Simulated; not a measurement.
## Competing steps

Reactants: C₂H₈OSi (C[SiH](C)O) (brackets give SMILES or just the links). Saddle points were found for several chosen steps; others may exist. Gas-phase electronic energies, without zero-point energy, by CCSD(T) at an estimated basis limit (MP2 extrapolated from triple and quadruple zeta, plus CCSD(T) − MP2 in triple zeta); the program, def2-TZVPP and QZVPP, frozen cores, on PBE0-D4/def2-TZVP structures. Extrapolation: Hartree–Fock as exp(−7.88 √X), correlation as X^−2.97. No counterpoise correction.

Rank the steps by the energy of their saddle points, lowest first, and give each saddle's height above the lowest. (Judge from chemistry; the value comes from the calculation.)
A. 1,2-elimination, to C₂H₆OSi (C[Si](C)=O) + H₂ (breaks or loosens H–O, H–Si; forms H–H)
B. 1,2-elimination, to C₂H₆Si (C=[SiH]C) + H₂O (breaks or loosens C–H, O–Si; forms H–O)
C. 1,1-elimination, to C₂H₆Si (C[Si]C) + H₂O, still joined by a dative O–Si bond (breaks or loosens H–Si, O–Si; forms H–O)

By the calculation: A (0.000 eV), B (0.489 eV), C (0.877 eV). Heights count from the lowest.

The lowest of these saddles lies at 2.793 eV relative to the reactant.

Does the lowest of these saddles lead to the lowest end structure (the products still in contact)? (Judge from chemistry; the calculation decides.)

Computed: Yes. Relative to the reactant, the ends lie at 1.935 (C₂H₆OSi (C[Si](C)=O) + H₂); 3.166 (C₂H₆Si (C=[SiH]C) + H₂O); 2.902 (C₂H₆Si (C[Si]C) + H₂O) eV.

T1 diagnostic: at most 0.016. The restricted Hartree–Fock reference is unstable towards an unrestricted one at one or more of these structures.

For scale, one of the runs: CCSD(T)/def2-TZVPP, 247 basis functions, launched by `dft run in.yaml --threads 4 --pin off --events-out ev --progress --plain --max-ram 9574MiB`. Hardware: 4 CPU threads of an AMD EPYC, shared host. Wall time 3.3 min; peak host memory 5.1 GiB.
